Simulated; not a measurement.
Correlation energies from several functionals, in hartree. Species: Am [Rn] 5f7 7s2; Rh4+ [Kr] 4d5; Mn7+ [Ar]; Ge4+ [Ar] 3d10. Method: non-relativistic Kohn-Sham, exchange-only PBE, spin-polarised, spherical densities, point nucleus; computed with a radial shooting solver on a logarithmic mesh with Libxc functionals. Every spin shell is full or empty, so the densities are truly spherical. Functionals are evaluated on that one density, not self-consistently.

functional       Am     Rh4+      Mn7+     Ge4+
PW92        -10.013  -3.9643   -1.6768  -2.6707
VWN5        -10.053  -3.9827   -1.6848  -2.6835
PZ          -10.017  -3.9556   -1.6742  -2.6669
Wigner      -5.0405  -2.1119  -0.96792  -1.5129
Chachiyo    -9.9019  -3.9069   -1.6522  -2.6330
PBEsol      -6.6622  -2.4494  -0.92028  -1.6068
LYP         -5.1552  -2.0680  -0.84283  -1.4040
P86         -6.6993  -2.4443  -0.92268  -1.5950
PW91        -6.3925  -2.3415  -0.87922  -1.5314
AM05        -9.4676  -3.6877   -1.5301  -2.4668
TPSS        -5.9665  -2.1589  -0.79659  -1.4102
revTPSS     -6.0149  -2.1836  -0.81024  -1.4285
r2SCAN      -6.0504  -2.1566  -0.78568  -1.4087
B95         -7.4524  -2.6356  -0.99309  -1.7055
Tao-Mo      -5.8520  -2.0768  -0.73882  -1.3448

Time and hardware: 4 timed runs behind this needed 0.17 to 0.49 s of wall time each, on one thread (processor not recorded).
